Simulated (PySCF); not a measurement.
This PySCF input asks for the NMR shieldings of `CCOC1=C(BBr)CC1`, C₆H₁₀BBrO; the geometry comes from GFN2-xTB.

```python
import basis_set_exchange as bse
import numpy as np
from pyscf import gto, dft
from pyscf.prop import nmr

atoms = """
C     2.350290    0.940294    0.179325
C     1.971798   -0.416477   -0.399048
O     0.998666   -1.073868    0.402859
C    -0.273188   -0.724236    0.286542
C    -1.056081    0.095628   -0.481195
B    -0.901945    1.099967   -1.589882
Br   -2.467290    1.865740   -2.317694
C    -2.317585   -0.393025    0.228970
C    -1.400263   -1.291089    1.090594
H     3.131488    1.389928   -0.426097
H     1.486039    1.599902    0.189764
H     2.713450    0.822171    1.197394
H     1.595290   -0.312278   -1.421973
H     2.835282   -1.086486   -0.397978
H     0.120003    1.462099   -2.040137
H    -2.861035    0.372221    0.780615
H    -3.015168   -0.934482   -0.407627
H    -1.549596   -2.363842    0.983069
H    -1.369957   -1.042918    2.150202
"""
names = dict.fromkeys(["C", "O", "B", "Br", "H"], "pcSseg-1")
basis = {el: gto.basis.parse(bse.get_basis(n, elements=[el], fmt="nwchem")) for el, n in names.items()}
mol = gto.M(atom=atoms, basis=basis, charge=0, verbose=0)
mf = dft.RKS(mol, xc="PBE0")
mf.grids.level = 2
mf.grids.alignment = dft.numint.BLKSIZE   # the property module wants whole blocks of grid points
mf.conv_tol = 1e-9
mf.kernel()

calc = nmr.RKS(mf)   # GIAO
C = mf.mo_coeff
Co = C[:, mf.mo_occ > 0]
resp = mf.gen_response(singlet=True, hermi=2)
def vind(x):   # induced exchange potential for any number of trial vectors
    d = np.einsum("pi,xij,qj->xpq", C, 2 * x.reshape(-1, C.shape[1], Co.shape[1]), Co, optimize=True)
    return np.einsum("xpq,pi,qj->xij", resp(d - d.transpose(0, 2, 1)), C, Co, optimize=True).ravel()
mo1, _ = nmr.rhf.solve_mo1(calc, with_cphf=vind)
sigma = calc.kernel(mo1)
for i, s in enumerate(sigma):   # ppm
    w = np.linalg.eigvalsh((s + s.T) / 2)
    print("%2d %-2s iso %8.1f  s11 %8.1f  s22 %8.1f  s33 %8.1f" % (i, mol.atom_pure_symbol(i), w.mean(), *w))
```

Q: Give the expected output.

A: 
```
 0 C  iso    172.5  s11    152.5  s22    179.4  s33    185.6
 1 C  iso    118.2  s11     81.8  s22    106.1  s33    166.6
 2 O  iso    130.0  s11     -0.6  s22    127.8  s33    262.9
 3 C  iso      6.3  s11    -86.9  s22      4.2  s33    101.7
 4 C  iso     57.7  s11    -53.3  s22     98.8  s33    127.4
 5 B  iso     45.6  s11      6.1  s22     19.8  s33    111.0
 6 Br iso   2207.2  s11   1544.6  s22   2211.0  s33   2865.9
 7 C  iso    165.4  s11    143.0  s22    169.6  s33    183.7
 8 C  iso    152.7  s11    141.9  s22    149.5  s33    166.6
 9 H  iso     30.8  s11     26.9  s22     27.7  s33     37.9
10 H  iso     29.7  s11     24.6  s22     30.4  s33     34.0
11 H  iso     30.4  s11     26.6  s22     28.1  s33     36.5
12 H  iso     27.0  s11     24.4  s22     26.7  s33     29.9
13 H  iso     27.3  s11     22.4  s22     27.0  s33     32.4
14 H  iso     25.0  s11     21.4  s22     22.6  s33     30.9
15 H  iso     29.3  s11     25.3  s22     28.5  s33     34.2
16 H  iso     29.2  s11     25.1  s22     28.5  s33     34.1
17 H  iso     28.9  s11     25.2  s22     27.1  s33     34.5
18 H  iso     28.9  s11     25.5  s22     27.0  s33     34.3
```

These numbers come from an equivalent density-fitted implementation of the same equations, which agrees with the script to about 0.01 ppm for H and up to a few tenths of a ppm for heavy atoms, so last digits may differ.

Relativistic effects, spin–orbit coupling among them, are left out; they matter for Br and for the light atoms bonded to it.

Size and cost of the density-fitted run: 227 basis functions, 110 s wall time on 1 thread of an Arm Neoverse N1, shared host; peak memory 1 GiB.
